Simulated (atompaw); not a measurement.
## Building the PAW (atompaw) potential for tellurium (Te) (LDA (PW92), scalar-relativistic).

```json
{
  "Element": "tellurium",
  "Generator": "atompaw 4.2.0.5",
  "Type": "PAW",
  "Functional": "LDA (PW92)",
  "Relativity": "scalar-relativistic",
  "Frozen core": "[Kr] 4d10",
  "Valence charge": "6",
  "Reference configuration": "5s2 5p4",
  "Partial waves": "5s (bound): rc 1.85 bohr; 5s channel at 2.25 Ry: rc 1.85 bohr; 5p (bound): rc 1.85 bohr; 5p channel at 0.6 Ry: rc 1.85 bohr",
  "Local potential": "ultrasoft scheme with l = 2 at 0 Ry, radius 1.35 bohr",
  "Core correction": "smooth core density matched at 1.65 bohr",
  "Augmentation charge": "besselshape compensation charge, radius 1.70 bohr; PAW radius 1.85 bohr; waves and projectors: custom rrkj gramschmidtortho"
}
```

All-electron outer shells of the reference configuration (LDA (PW92), scalar-relativistic, ld1.x):

```json
{"shell": "4p", "level (eV)": "-114.20", "outermost node (bohr)": "0.38", "outermost maximum (bohr)": "0.74"}
{"shell": "4d", "level (eV)": "-41.70", "outermost node (bohr)": "0.36", "outermost maximum (bohr)": "0.81"}
{"shell": "5s", "level (eV)": "-15.36", "outermost node (bohr)": "0.91", "outermost maximum (bohr)": "1.77"}
{"shell": "5p", "level (eV)": "-6.11", "outermost node (bohr)": "1.00", "outermost maximum (bohr)": "2.17"}
```

Problem. Is a potential produced?

Solution. No. atompaw 4.2.0.5 stopped with "atompaw: The overlap operator has at least one negative eigenvalue!": the overlap operator built from these waves and projectors is not positive definite.

The atompaw run behind this lasted 2.6 s of wall time on one thread (processor not recorded).
